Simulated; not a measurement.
Input (RPA@PBE/def2-TZVPP):

Input:
```yaml
crystal:
  periodic: [false, false, false]
  atoms:
    - {symbol: Rb, position_ang: [-0.00000000, -0.00000000, -1.22824055]}
    - {symbol: Cl, position_ang: [0.00000000, 0.00000000, 2.67322944]}
basis:
  gaussian:
    orbitals: def2-TZVPP
hamiltonian:
  xc: pbe
total_charge: 1
magnetization: {spin_polarized: true, initial_magnetization: 1}
correlation: {method: rpa, electrons: outside_noble_gas}
```

Output:

```
WARN dft: RAYON_NUM_THREADS=1 ignored (pool sized by the plan → 1); use --threads N
Functional definition: PBE
integrals: 0.04 GiB planned
496 factors; integrals over basis functions are off by at most 8.4e-4 eV
mean field: 0.19 GiB planned
mean field evaluation 1: about -13139.7354 eV, gradient 4.7e1 eV
mean field evaluation 2: about -13139.7339 eV, gradient 4.7e1 eV
mean field evaluation 4: about -13166.8355 eV, gradient 9.2e0 eV
mean field evaluation 8: about -13167.2856 eV, gradient 2.6e-1 eV
mean field evaluation 16: about -13167.2853 eV, gradient 3.8e-5 eV
mean field evaluation 32: about -13167.1073 eV, gradient 4.4e-4 eV
mean field evaluation 64: about -13167.2852 eV, gradient 1.1e-1 eV
mean field evaluation 96: about -13120.7007 eV, gradient 1.9e1 eV
mean field -13167.28529985 eV, -483.8888096631 hartree, gradient 3.9e-6 eV, S^2 0.753005; 9 other end points of the search recorded, 0 dependent functions left out
9 core orbitals not correlated, not the lowest: weight in the atoms' cores, before any rotation towards them, 0.999 or more for the frozen orbitals, at most 0.001 for the correlated occupied ones
reference -13146.69700074 eV, -483.1322036258 hartree; 4, 3 occupied and 69, 70 virtual orbitals, 496 factors
Total energy: -13154.61549579 eV, -483.4232029517 hartree
```
